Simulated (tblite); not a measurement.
C₄H₁₁B₂FN₂.
Numbering: `[BH2:1][NH:2][B:3]([NH2:4])[C@H:5]1[CH2:6][C@@H:7]([F:8])[CH2:9]1` (hydrogens: H10, H11 on B1; H12 on N2; H13, H14 on N4; H15 on C5; H16, H17 on C6; H18 on C7; H19, H20 on C9)

Computed with GFN2-xTB (tblite), gas phase: L-BFGS steps from a force-field or distance-geometry start until the largest atomic force falls under 0.01 eV/Å.

Step 0: E = -739.4558 eV
```
atom  x, y, z in Å  |  force x, y, z in eV/Å
B1      2.9935   -1.0663   -0.3227   -1.263   0.563   0.808
N2      1.4866   -1.2119   -0.0176    1.142   1.979  -2.047
B3      0.9148    0.1802    0.1791    1.342  -0.189  -1.379
N4      1.7901    1.3444   -0.2865   -1.079  -0.548   1.474
C5     -0.6240    0.4500    0.4525    1.811   0.077   0.493
C6     -1.3971    0.6759   -0.8430   -0.042   1.474  -0.335
C7     -2.5343   -0.0853   -0.2004    0.569  -0.483  -0.170
F8     -3.1485   -0.9436   -1.0655   -0.900   0.050   0.017
C9     -1.4835   -0.7539    0.6925   -1.924  -0.782   1.737
H10     3.7830   -1.7981    0.1152   -0.138  -0.469  -0.236
H11     3.2998    0.0276   -0.6939    0.374  -1.057  -0.055
H12     1.0829   -1.7028   -0.8449    0.066   0.084   1.644
H13     1.5637    1.6242   -1.2342    0.115   0.289   0.555
H14     1.8698    2.0967    0.4060   -0.324  -0.143  -0.954
H15    -0.8561    1.2667    1.1580    0.170  -0.346  -0.168
H16    -1.5861    1.7426   -1.0244    0.069  -0.343  -0.601
H17    -0.9489    0.1391   -1.6880   -0.338   0.355   0.147
H18    -3.2082    0.5691    0.3909   -0.153  -0.618  -0.706
H19    -1.8915   -0.8359    1.7368    0.736  -0.591  -0.733
H20    -1.1112   -1.7079    0.2675   -0.232   0.699   0.509
```

Task: Estimate the geometry and energy of step 1. (The exact step hangs on the optimiser's Hessian estimate; all steps are aligned on step 0, rigid shifts and turns removed.)

Result: E = -739.9179 eV, largest force 2.457 eV/Å
```
atom  x, y, z in Å  |  force x, y, z in eV/Å
B1      2.9754   -1.0583   -0.3111   -0.431   0.238   0.674
N2      1.5029   -1.1837   -0.0469    0.902   1.739  -1.483
B3      0.9340    0.1775    0.1594    0.706  -0.073  -0.942
N4      1.7746    1.3366   -0.2654   -0.789  -0.268   0.265
C5     -0.5981    0.4511    0.4595    0.405  -0.585   0.179
C6     -1.3978    0.6970   -0.8478    0.284  -0.010   0.316
C7     -2.5262   -0.0922   -0.2028    0.315  -0.085  -0.077
F8     -3.1613   -0.9429   -1.0652   -0.663   0.104   0.059
C9     -1.5110   -0.7651    0.7173   -0.281   0.167  -0.005
H10     3.7810   -1.8048    0.1119   -0.395  -0.308  -0.316
H11     3.3051    0.0125   -0.6947    0.451  -0.760  -0.049
H12     1.0839   -1.7016   -0.8214   -0.187  -0.313   1.189
H13     1.5653    1.6283   -1.2263    0.260   0.044   0.905
H14     1.8652    2.0947    0.3923   -0.292   0.257  -0.378
H15    -0.8537    1.2617    1.1556    0.310  -0.228  -0.051
H16    -1.5851    1.7377   -1.0329   -0.067   0.319  -0.600
H17    -0.9537    0.1441   -1.6859   -0.298   0.420   0.114
H18    -3.2104    0.5602    0.3808   -0.136  -0.566  -0.672
H19    -1.8810   -0.8443    1.7263    0.187  -0.606   0.339
H20    -1.1145   -1.6979    0.2748   -0.283   0.516   0.536
```

The energy changes by -0.4621 eV. The first-order estimate −F·Δx gives -0.6240 eV and the mean of the old and new forces, exact on a quadratic surface, -0.4608 eV. The step makes an angle of 0° with the force vector and moves no atom by more than 0.044 Å.

The cost below is that of the whole relaxation. Time: 3.9 s wall. Hardware: one thread of an Intel Xeon at 2.50 GHz, no GPU (shared host).
